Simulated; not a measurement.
Consider the ligand exchange at the Si–C bond: `BC[SiH](O)F` + `N[SiH3]` → `O[SiH](F)N[SiH3]` + `BC`.

Gas-phase electronic energies from the program, PBE0-D4/def2-TZVP geometries. CCSD(T)/CBS is the MP2 limit (def2-TZVPP, def2-QZVPP) plus CCSD(T) − MP2 in def2-TZVPP, frozen cores. This one scheme is used for every species. One conformer a species, not always the lowest.

| level | ΔE (kcal/mol) |
| --- | --- |
| MP2/def2-TZVPP | -15.0 |
| SCS-MP2/def2-QZVPP | -15.7 |

Task: What does CCSD(T)/CBS give? (Best estimate.)

Result: The calculation gave: -15.0 kcal/mol. The listed levels differ from it by 0.0, -0.7 kcal/mol.

Largest T1 diagnostic among the species: 0.012.

In def2-TZVPP, CCSD(T) changes the Hartree–Fock value by +3.0 kcal/mol (the triples alone add +0.5 kcal/mol) and MP2 changes it by +2.9 kcal/mol. From PBE to PBE0 (25 % exact exchange), in def2-TZVPP and without D4, ΔE moves by −1.1 kcal/mol.

CCSD(T)/CBS has its own doubt, a few kJ/mol and more with outer-core shells, so smaller differences from it don't rank the levels.

Wall-clock times of runs on species here (7 to 11 atoms): PBE0-D4/def2-TZVPP single point (4 runs), 0.6 to 3.4 s each; CCSD(T)/def2-TZVPP single point (4 runs), 3.6 s to 3.1 min each. They ran on 2 to 4 threads of Arm Neoverse V1 or Arm Neoverse V2 (where recorded). Some hosts were shared with other jobs. The program was a development build.
